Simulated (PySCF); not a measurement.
A GIAO shielding run with PySCF (density fitting, non-relativistic, gas phase) on SMILES CC[O][Al]1[CH2]CC[CH2]1, C$_{6}$H$_{13}$AlO:

```
$ OMP_NUM_THREADS=1 python probes_run.py task.json out

{"job": {"kind": "nmr", "xc": "B3LYP", "basis": "pcSseg-1", "pop": false}, "charge": 0, "multiplicity": 1}
C      3.105600     0.938265    -0.252360
C      2.922583    -0.207702     0.724333
O      1.659043    -0.782895     0.663285
Al     0.018872    -0.480770     0.358671
C     -1.466263    -1.754984     0.281073
C     -2.648829    -0.765863     0.292957
C     -2.318728     0.518638    -0.492841
C     -1.003786     1.156193    -0.002672
H      2.390739     1.751490    -0.047062
H      2.945194     0.596372    -1.287434
H      4.122371     1.355564    -0.185965
H      3.678410    -0.989208     0.522110
H      3.121726     0.151146     1.752710
H     -1.442233    -2.313793    -0.673278
H     -1.532337    -2.511040     1.078125
H     -3.574846    -1.218039    -0.102398
H     -2.873766    -0.482439     1.338120
H     -2.214702     0.250486    -1.561066
H     -3.169050     1.220683    -0.440940
H     -1.177041     1.709238     0.940182
H     -0.589314     1.884488    -0.716556
```

Hardware: 1 thread of an Arm Neoverse N1, shared host. The job also computes ring-centre shieldings.

**Question.** How large is the calculation?

**Answer.** 70 electrons, 208 basis functions and 1098 auxiliary functions.

**Question.** How long does it take, and how much memory does it need?

**Answer.** 64 s of wall time, with 14 SCF cycles and 4 response iterations; peak memory 0.9 GiB. Times on a shared host scatter by some tens of per cent.

**Question.** And these other runs on the same molecule and hardware: GIAO shielding at PBE0/pcSseg-1?

**Answer.** PBE0/pcSseg-1: 208 functions, 68 s.
